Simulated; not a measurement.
CH$_{6}$BClO$_{2}$, singlet: at a first-order saddle point.

in.yaml

```yaml
crystal:
  periodic: [false, false, false]
  atoms:
    - {symbol: B, position_ang: [-0.406583, 0.373442, 0.184987]}
    - {symbol: Cl, position_ang: [1.138020, 1.727778, -0.887577]}
    - {symbol: O, position_ang: [-1.498202, 0.443019, -0.629802]}
    - {symbol: O, position_ang: [-0.434252, 0.683866, 1.504581]}
    - {symbol: H, position_ang: [0.930037, 0.153365, -0.388709]}
    - {symbol: C, position_ang: [0.608293, -1.065848, -0.014998]}
    - {symbol: H, position_ang: [-1.287102, 0.575108, -1.556521]}
    - {symbol: H, position_ang: [-1.059991, 1.387856, 1.694420]}
    - {symbol: H, position_ang: [0.696008, -1.512785, -1.003588]}
    - {symbol: H, position_ang: [-0.200103, -1.573844, 0.519358]}
    - {symbol: H, position_ang: [1.513974, -1.191958, 0.577648]}
basis:
  gaussian: {orbitals: def2-TZVPP}
hamiltonian: {xc: pbe0, dispersion: d4}
output: {orbitals: {seedname: orbitals}}
```

Command:

```bash
dft run in.yaml --threads 8 --pin off --events-out ev --progress --plain --max-ram 19148MiB
```

Output of the program:

```
Functional definition: PBE0
  name "PBE0"
  cite "Adamo & Barone, J. Chem. Phys. 110, 6158 (1999) doi:10.1063/1.478522"
  cite "Perdew, Burke & Ernzerhof, Phys. Rev. Lett. 77, 3865 (1996) doi:10.1103/PhysRevLett.77.3865"
  parent pbe
  parameter a = 0.25
  parameter kappa = 0.804
  parameter beta = 0.06672455060314922
  exchange = (1 - a)*pbe_x(kappa = kappa, mu = beta*pi^2/3) + a*exact_x
  correlation = pbe_c(beta = beta)
1330 factors; their error is unknown
mean field evaluation 1: about -18412.1298 eV, gradient 7.5e1 eV
mean field evaluation 2: about -18403.0497 eV, gradient 1.0e2 eV
mean field evaluation 4: about -18421.9543 eV, gradient 3.1e0 eV
mean field evaluation 8: about -18421.9731 eV, gradient 5.4e-2 eV
mean field evaluation 16: about -18422.0104 eV, gradient 1.3e-4 eV
mean field -18422.01040036 eV, -676.9963953261 hartree, gradient 2.2e-5 eV, S^2 0.000000; 0 other end points of the search recorded, 0 dependent functions left out
reference -18422.01043021 eV, -676.9963964232 hartree; 25, 25 occupied and 225, 225 virtual orbitals, 1330 factors
Total energy: -18422.19074380 eV, -677.0030228253 hartree
```

The lines “mean field evaluation” count trial sets of orbitals through the whole run, from several starts and some on an approximate energy, so they need not fall steadily or lie above the final value.

Hardware: 8 CPU threads of an Arm Neoverse V1, shared host. Wall time 1.9 s; peak host memory 0.61 GiB.
